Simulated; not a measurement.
Species: Pa24+. Configuration: [Kr] 4d10 4f14 5s2 5p5. Method: scalar-relativistic Kohn-Sham, exchange-only LDA, spin-polarised, spherical densities, point nucleus; open shells are filled with parallel spins first (spin-orbit coupling, left out, can overturn this in heavy ions); computed with a radial shooting solver on a logarithmic mesh with Libxc functionals.

Normalised radial functions P(r) = r R(r), r in bohr:

r,5s up,5s down,5p up
0.002346,0.2477,0.2480,0.0220
0.003472,0.2879,0.2883,0.0406
0.005138,0.3075,0.3078,0.0738
0.007665,0.2786,0.2790,0.1313
0.01134,0.1684,0.1686,0.2188
0.01679,-0.0431,-0.0432,0.3331
0.02484,-0.3113,-0.3117,0.4329
0.03706,-0.4626,-0.4632,0.4081
0.05485,-0.2279,-0.2282,0.1173
0.08118,0.3743,0.3748,-0.3917
0.1211,0.6200,0.6207,-0.5934
0.1792,-0.2105,-0.2110,0.0955
0.2652,-0.9240,-0.9250,0.8730
0.3925,0.1786,0.1800,0.1367
0.5856,1.5092,1.5101,-1.3032
0.8667,0.9902,0.9888,-1.1635
1.283,0.1717,0.1718,-0.2796
1.913,0.0051,0.0052,-0.0129

5s up: eigenvalue -818.17 eV, 4 radial nodes at r = 0.0157, 0.0645, 0.167, 0.377 bohr, <r> = 0.644 bohr, 90 % of the charge inside 0.900 bohr. 5s down: eigenvalue -816.25 eV, 4 radial nodes at r = 0.0157, 0.0645, 0.167, 0.377 bohr, <r> = 0.644 bohr, 90 % of the charge inside 0.899 bohr. 5p up: eigenvalue -707.82 eV, 3 radial nodes at r = 0.0605, 0.173, 0.406 bohr, <r> = 0.702 bohr, 90 % of the charge inside 0.984 bohr.

The run behind this took 0.28 s of wall time on one thread (processor not recorded).
